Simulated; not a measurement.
The mean radii <r> (bohr) of the occupied orbitals of an atom or ion are listed with their occupations. All-electron calculation, scalar-relativistic Kohn-Sham, PBE, spin-polarised, spherical densities, finite nucleus; Fermi nuclear charge, rms radius of each element as measured or else 0.836 A^(1/3) + 0.57 fm. Program: a radial shooting solver on a logarithmic mesh with Libxc functionals.

orbital  occ.      <r>
1s up       1  0.01280
1s down     1  0.01280
2s up       1  0.05371
2s down     1  0.05371
2p up       3  0.05065
2p down     3  0.05065
3s up       1   0.1387
3s down     1   0.1387
3p up       3   0.1439
3p down     3   0.1439
3d up       5   0.1312
3d down     5   0.1312
4s up       1   0.2989
4s down     1   0.2989
4p up       3   0.3237
4p down     3   0.3237
4d up       5   0.3351
4d down     5   0.3351
4f up       7   0.3275
4f down     7   0.3274
5s up       1   0.6143
5s down     1   0.6126
5p up       3   0.6935
5p down     3   0.6911
5d up       5   0.8060
5d down     5   0.8032
6s up       1    1.337
6s down     1    1.351
6p up       3    1.646
6p down     3    1.677
5f up       7    1.193
7p up       1    4.134

Name the element and its charge. Open shells, if any, are filled with parallel spins first.

Answer. Z = 96, curium, charge +2: Cm2+ in [Rn] 5f7 7p1. The 1s radius gives Z: for a bare nucleus <r> = (2 gamma + 1)/(2Z) with gamma = sqrt(1 - (Z/c)^2), 0.01264 bohr for Z = 96, and screening makes it slightly larger (0.01280 here). The occupations add up to 94, and the charge is Z minus that.

The calculation behind this took 0.52 s (wall time) on one thread (processor not recorded).
